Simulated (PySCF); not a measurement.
**HgF2(C2H4) at several levels of theory**

Computed with PySCF 2.14.0 (density fitting, no spin-orbit coupling) at the geometry relaxed with B3LYP:

```xyz
9
HgF2(C2H4) (singlet)
Hg    0.1867    0.2789    0.0000
F     1.9733   -0.4755    0.0000
F    -1.5861    1.0703    0.0000
C    -1.4501   -2.5076    0.6689
C    -1.4501   -2.5076   -0.6689
H    -2.1677   -1.9057    1.2366
H    -0.7432   -3.1146    1.2446
H    -2.1677   -1.9057   -1.2366
H    -0.7432   -3.1146   -1.2446
```

| level | basis | state | HOMO (eV) | gap (eV) | charge on Hg1 (e) | dipole about the centre of mass (D) | largest force component (eV/Å) |
| --- | --- | --- | --- | --- | --- | --- | --- |
| B3LYP | Hg def2-SVP with ECP60, F def2-SVP, C def2-SVP, H def2-SVP | singlet | -8.11 | 5.86 | 0.77 | 1.11 | 0.04 |
| wB97X | the same | singlet | -10.77 | 11.06 | 0.83 | 0.99 | 0.27 |
| B3LYP | Hg def2-TZVP with ECP60, F def2-TZVP, C def2-TZVP, H def2-TZVP | singlet | -8.21 | 5.68 | 0.97 | 1.08 | 0.26 |
| B3LYP | Hg x2c-SVPall, F x2c-SVPall, C x2c-SVPall, H x2c-SVPall | singlet | -8.16 | 5.63 | 0.58 | 1.19 | 0.20 |

Charges are Mulliken's, which hang on the basis. The relaxation used the grid (50, 194), these runs (75, 302) or, all-electron (x2c bases, spin-free X2C Hamiltonian), (99, 590).

Q: A further run in the first row's basis gives HOMO (eV) -7.41, gap (eV) 4.81, charge on Hg1 (e) 0.87, dipole about the centre of mass (D) 0.94, largest force component (eV/Å) 0.29. Which level was it?
A. CAM-B3LYP
B. M06-L
C. TPSSh

A: B. The others give HOMO -7.67 eV (TPSSh); -9.70 eV (CAM-B3LYP).

In the first row's basis the gap widens with exact exchange: 4.8 eV for M06-L (none); 5.3 to 5.9 eV for TPSSh, B3LYP (a fixed share); 8.8 to 11.1 eV for CAM-B3LYP, wB97X (rising or full at long range).

Some metal–ligand contacts ended over 25 % longer than in the template from which the work began, so those ligands are loosely bound or lost. A frequency check found unstable modes (1, the lowest at -34 cm⁻¹), so the relaxed geometry is a saddle point, or these are noise.

Run times: 7 timed runs behind this (inputs of 9 atoms) took 6.7 to 42 s of wall time each (median 9.7 s), on 2 threads of Arm Neoverse V1. The hosts were shared with other jobs.
